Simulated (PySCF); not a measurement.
# SiSnH5NOF2

The system: SiSnH5NOF2, a small molecule; neutral, singlet. The structure, one conformer, was relaxed in the gas phase by PBE0-D3(BJ)/def2-SVP. No frequency run checks that it is a minimum.

SMILES: [OH][Sn]([F])([F])[NH][SiH3]

```xyz
11

Sn   -0.568   -0.938   -0.673
N    -0.133    0.824    0.128
Si    1.243    1.184    1.144
O    -2.299   -0.855   -1.571
F     0.765   -1.551   -1.917
F    -0.552   -2.339    0.645
H    -0.822    1.545   -0.071
H     2.087   -0.046    1.136
H     0.839    1.504    2.547
H     2.018    2.342    0.606
H    -2.546   -1.701   -1.965
```
Atom numbers follow the order of the file, from 1.

Shieldings: GIAO PBE0/pcSseg-1, def2-SVP on Sn; none for Sn. Shifts are against computed references at the same level: H TMS (σ 31.27 ppm), Si TMS (σ 352.0 ppm). Core levels by delta-SCF with SCAN, pcX-2 on the ionised atom and pcseg-1 elsewhere (x2c-SVPall past Kr), spin-free X2C; from the vacuum level, for chosen atoms.

(1) Give the shieldings and core levels atom by atom.

(2) By PBE0/def2-SVPD (TDDFT singlets, Tamm-Dancoff triplets, ionisation by delta-SCF), where does absorption start, and what does vertical ionisation take?

## Answers

(1) 
```
    atoms          bonded to  σ (ppm)  δ (ppm)  core level (eV)
       N2  1 Si + 1 Sn + 1 H    256.9        -        1s 404.98
      Si3          1 N + 3 H    394.0    -42.0                -
       O4         1 Sn + 1 H    295.0        -        1s 538.70
       F5               1 Sn    339.9        -        1s 691.15
       F6               1 Sn    341.9        -                -
       H7                1 N    30.90     0.36                -
H8 H9 H10               1 Si    26.36     4.91                -
      H11                1 O    29.49     1.77                -
```

Values are those of this one static structure, with the three H of a rotating XH3 group averaged; atoms that internal rotation interchanges would show their mean in an NMR spectrum.

(2) The lowest singlet lies at 4.62 eV (f 0.010), the strongest of the first 6 at 6.99 eV (f 0.142), the lowest triplet at 4.21 eV; vertical ionisation takes 10.32 eV.

Shieldings and excitations lack spin-orbit coupling, which matters at and next to atoms heavier than Zn. Atoms past Kr carry effective core potentials, except in core-level runs.

Timing: 3 timed runs behind this (inputs of 11 atoms) took 27 s to 1.7 min of wall time each, on one thread of Intel Xeon Platinum 8375C. For example: PBE0/pcSseg-1 Sn:def2-SVP NMR shielding, 27 s; TDDFT PBE0/def2-SVPD, 1.7 min. Each time covers all that its run computed. The hosts were shared, so the times are rough.
